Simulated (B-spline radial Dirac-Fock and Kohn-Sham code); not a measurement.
# Neutral polonium: differential elastic cross section for positrons at 1.04 keV

The computed values come from a radial finite-basis atomic code: relativistic (Dirac) partial waves in the static field of the Dirac-Fock atom, without polarisation or absorption potentials.

Input of the calculation (task.json; shells as n, l, electrons):

```json
{"items": [{
  "Z": 84,
  "q": 0,
  "cfg": [[1, 0, 2], [2, 0, 2], [2, 1, 6], [3, 0, 2], [3, 1, 6], [3, 2, 10], [4, 0, 2], [4, 1, 6], [4, 2, 10], [4, 3, 14], [5, 0, 2], [5, 1, 6], [5, 2, 10], [6, 0, 2], [6, 1, 4]],
  "A": 209,
  "rrms": 5.5628,
  "do": "elastic",
  "energies": [[1040.0, 1]],
  "theta": [0, 10, 20, 30, 40, 50, 60, 70, 80, 90, 100, 110, 120, 130, 140, 150, 160, 170, 180]
}]}
```

Run with: `python xray2_run.py task.json out`

```
θ (°)  dσ/dΩ (a₀²/sr)
    0             185
   10            20.6
   20            2.88
   30           0.964
   40           0.458
   50           0.255
   60           0.158
   70           0.107
   80          0.0763
   90          0.0575
  100          0.0452
  110          0.0370
  120          0.0313
  130          0.0273
  140          0.0245
  150          0.0225
  160          0.0212
  170          0.0205
  180          0.0203
```

The total elastic cross section is 10.3 a₀², the first transport cross section 0.895 a₀² and the second, weighted with (3/2) sin²θ, 1.68 a₀². The mean deflection is ⟨1 − cos θ⟩ = 0.0871, and 2.1 % of the collisions scatter beyond 90°.
